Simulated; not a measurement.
The numbers below are computed, except where a source is named.
All-electron atom: Es IV in [Rn] 5f9 7p1 (not the ground configuration). Level of theory: Dirac Kohn-Sham, BLYP, spin-unpolarised, spherical densities, point nucleus; open shells are shared between the two j in proportion to 2j + 1 (a radial shooting solver on a logarithmic mesh with Libxc functionals).

Normalised radial functions P(r) = r R(r) (large component), r in bohr:

r           5f5/2    7p1/2
0.002122   0.0000   0.0140
0.00343    0.0000   0.0218
0.005499   0.0000   0.0341
0.008887   0.0002   0.0523
0.01436    0.0009   0.0731
0.02302    0.0046   0.0801
0.03721    0.0208   0.0395
0.06013    0.0809  -0.0615
0.0964     0.2409  -0.1053
0.1558     0.4926   0.0605
0.2518     0.4981   0.1271
0.4037    -0.1410  -0.1740
0.6523    -0.9424  -0.0471
1.054     -0.9614   0.3503
1.69      -0.4791  -0.0578
2.731     -0.1184  -0.6425
4.414     -0.0106  -0.4203
7.077     -0.0002  -0.0583
11.44     0.0000  -0.0008

5f5/2: eigenvalue -42.525 eV, 1 radial node at r = 0.374 bohr, <r> = 1.04 bohr, 90 % of the charge inside 1.64 bohr. 7p1/2: eigenvalue -21.551 eV, 5 radial nodes at r = 0.0459, 0.137, 0.314, 0.682, 1.63 bohr, <r> = 3.28 bohr, 90 % of the charge inside 4.63 bohr.

Cost: the run behind this needed 0.22 s of wall time on one thread of Arm Neoverse V2. The host was shared, so the time is rough.
